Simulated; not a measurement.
A made-up structure of COSeSi, singlet:

C1  (0.448, 0.891, 0.722)
Se2  (-0.795, 1.004, -0.476)
O3  (0.565, -1.006, 0.626)
Si4  (-0.218, -0.888, -0.872)
(Å)

It is relaxed with PBE-D4/def2-SVP and then PBE0-D4/def2-TZVP. Atoms count as bonded within 1.22 times the sum of their covalent radii (H–H: 0.88 Å). The end point is not checked to be a true minimum.

Q: Does its bonding change? (A judgement: the text doesn't fix the answer.)

A: By the calculation: Yes. Formed: C1–O3; broken: C1–Se2, O3–Si4.

Where it ends: The first stage lowers the energy by 4.87 eV in 35 steps. It ends as a complex of SiSe + CO:
```json
{"atom": "C1", "x (Å)": "1.3431", "y (Å)": "0.2470", "z (Å)": "1.8936"}
{"atom": "Se2", "x (Å)": "-1.5925", "y (Å)": "1.1421", "z (Å)": "-1.3222"}
{"atom": "O3", "x (Å)": "1.2163", "y (Å)": "-0.6141", "z (Å)": "1.1827"}
{"atom": "Si4", "x (Å)": "-0.9669", "y (Å)": "-0.7750", "z (Å)": "-1.7542"}
```

For scale, one of the runs: PBE0-D4/def2-TZVP relaxation, 147 basis functions, launched by `dft run in.yaml --threads 2 --pin off --events-out ev --progress --plain --max-ram 4352MiB`. Hardware: 2 CPU threads of an Arm Neoverse N1, shared host. Wall time about 90 s.
